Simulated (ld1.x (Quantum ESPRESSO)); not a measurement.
Am: RRKJ pseudisation with LDA (PZ), scalar-relativistic reference atom.

ld1.x (Quantum ESPRESSO) 7.5 input, shortened:

```
&input
   title='Am', zed=95., rel=1, dft='PZ', iswitch=3,
   config='[Rn] 5f6 6d1 7s2 7p0'
 /
 &inputp
   pseudotype=2, tm=.false., lloc=0,
   nlcc=.true., rcore=0.95
 /
4
6P  2  1   6.00   0.00  3.00  3.00  0.0
6D  3  2   1.00   0.00  3.00  3.00  0.0
5F  4  3   6.00   0.00  1.50  1.50  0.0
6S  1  0   2.00   0.00  2.20  2.20  0.0
 &test
   configts(1)='5f6 6s2 6p6 6d1 7s2 7p0'
 /
```

Occupied shells without a wave of their own: 7s. They enter only through the test configuration that unscreens the potential, and ld1.x also counts them in the model core charge.

Task: Is a potential produced?

Result: No. ld1.x (Quantum ESPRESSO) 7.5 stopped with "run_pseudo: Errors in PS-KS equation": the pseudo-atom solver did not find the valence states with the expected number of nodes, which is the usual sign of a ghost state. Before that it printed "Warning: n=4, l=3 expected 0 nodes, found 1".

The calculation behind this lasted 1.4 s of wall time on one thread (processor not recorded).
